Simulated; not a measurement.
Reactions of `CC([SiH3])[TeH]`.

Computed with an electronic-structure code on PBE0-D4/def2-TZVP structures; ΔE is electronic, products minus reactants. CBS: MP2 limit from def2 TZ/QZ plus the TZ coupled-cluster correction, frozen cores. This one scheme is used for every species. Elements past krypton have def2 core potentials. For Se, Te outer-core shells are correlated without core-valence functions, which leaves a few kJ/mol of doubt a bond. Scalar relativity is left out up to krypton. Each species was taken in one conformer, which may not be the lowest.

Question: Order these by ΔE at CCSD(T)/CBS, lowest first. (Estimate.)
A. `CC([SiH3])[TeH]` + `O[Si](F)(Cl)Cl` → `O[Si]([SiH3])(Cl)Cl` + `CC(F)[TeH]`
B. `CC([SiH3])[TeH]` + `CC(F)[SiH2]F` → `F[SiH2]C(F)[SiH3]` + `CC(C)[TeH]`
C. `CC([SiH3])[TeH]` + `C#C` → `C#C[TeH]` + `CC[SiH3]`
D. `CC([SiH3])[TeH]` + `[AlH2][SeH]` → `[AlH2][Se][SiH3]` + `CC[TeH]`
E. `CC([SiH3])[TeH]` + H₂ → `CC[TeH]` + SiH₄
F. `CC([SiH3])[TeH]` + H₂ → H₂Te + `CC[SiH3]`
G. `CC([SiH3])[TeH]` + PH₃ → `P[TeH]` + `CC[SiH3]`

Answer: D (-15.7 kcal/mol), G (-13.5 kcal/mol), F (-10.1 kcal/mol), E (-4.8 kcal/mol), C (+0.1 kcal/mol), B (+4.4 kcal/mol), A (+55.5 kcal/mol).

Largest T1 diagnostic: 0.013, for `C#C`.

Wall times of runs on species here (2 to 12 atoms): PBE0-D4/def2-TZVP relaxation (18 runs), 0.15 to 77 s each; PBE0-D4/def2-TZVP vibrational analysis (15 runs), 0.15 s to 3 min each. They ran on 2 to 4 threads of various AMD EPYC, Arm Neoverse and Intel Xeon processors (where recorded). Some hosts were shared, so the times are rough. The program was a development build.
